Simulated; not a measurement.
Polarisability of neutral radon, [Rn], at imaginary frequency. All-electron calculation, scalar-relativistic Kohn-Sham, LDA (Slater exchange, VWN5 correlation), spin-unpolarised, spherical densities, finite nucleus; Fermi nuclear charge, rms radius 5.6915 fm. Program: a radial shooting solver on a logarithmic mesh with Libxc functionals. Response by self-consistent Sternheimer equations with the Hartree and adiabatic LDA kernel, the relativistic mass of each level held fixed and spin-orbit coupling left out.

w (hartree),alpha1(iw) (bohr^3),alpha2(iw) (bohr^5)
0.00266,35.61,305.0
0.0143,35.57,304.7
0.0360,35.32,303.0
0.0697,34.54,297.7
0.118,32.76,285.2
0.186,29.51,261.3
0.280,24.72,223.8
0.413,18.97,175.4
0.605,13.27,123.9
0.892,8.493,77.96
1.35,5.020,43.31
2.12,2.739,20.90
3.59,1.310,8.438
6.94,0.4800,2.578
17.5,0.1101,0.4490

Static values: alpha1 = 35.61 bohr^3 (5.277 angstrom^3; uncoupled 60.11), alpha2 = 305.0 bohr^5, alpha3 = 5695 bohr^7. C6 = 440.1, C8 = 19480, triple-dipole C9 = 11070 atomic units. One-pole (London) frequency 4 C6 / (3 alpha1^2) = 0.463 hartree, against 0.290 for minus the highest occupied eigenvalue. Recommended static value: 35 bohr^3 (Schwerdtfeger and Nagle, 2023 table).

The run behind this needed 1.2 s of wall time on one thread (processor not recorded).
